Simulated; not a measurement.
`FCO[SiH3]` and `FBOCF` differ in one atom or group.

PBE0-D4/def2-TZVP geometries, multiplicity 1. Each molecule was computed in one conformer, which needn't be the lowest.

```
                                      property  `FCO[SiH3]`
            HOMO energy (PBE0/def2-TZVPP) / eV        -8.83
             LUMO energy (PBE/def2-TZVPP) / eV        -0.68
zero-point energy (PBE0-D4/def2-TZVP) / kJ/mol        159.1
            LUMO energy (PBE0/def2-TZVPP) / eV         0.20
       HOMO–LUMO gap (ωB97M-V/def2-TZVPP) / eV        13.09
           HOMO–LUMO gap (PBE/def2-TZVPP) / eV         6.59
```

Give the same properties after the change, and the shifts. (Estimate.)

Computed: 
```csv
property,`FBOCF`,shift
HOMO energy (PBE0/def2-TZVPP) / eV,-9.67,-0.84
LUMO energy (PBE/def2-TZVPP) / eV,-1.07,-0.39
zero-point energy (PBE0-D4/def2-TZVP) / kJ/mol,136.1,-23.0
LUMO energy (PBE0/def2-TZVPP) / eV,-0.05,-0.25
HOMO–LUMO gap (ωB97M-V/def2-TZVPP) / eV,13.91,0.82
HOMO–LUMO gap (PBE/def2-TZVPP) / eV,6.91,0.32
```

With PBE0 the HOMO falls by 0.84 eV and the LUMO falls by 0.25 eV, so the gap widens by about 0.59 eV. PBE moves the HOMO by -0.71 eV and ωB97M-V by -0.90 eV. The zero-point energy changes by -23.0 kJ/mol with -3 modes.

Positive LUMOs are unbound, so they and the gaps depend on the basis.

Wall times of runs on species here (8 to 9 atoms): PBE0-D4/def2-TZVPP single point (2 runs), 3.3 to 4.8 s each; B97M-V/def2-TZVPP single point (2 runs), 11 to 17 s each; PBE0-D4/def2-TZVP relaxation (2 runs), 43 to 45 s each; PBE0-D4/def2-TZVP vibrational analysis (2 runs), 2 to 2.9 min each. They ran on 2 threads of Arm Neoverse N1 or Arm Neoverse V1. The hosts were shared with other jobs. The program was a development build.
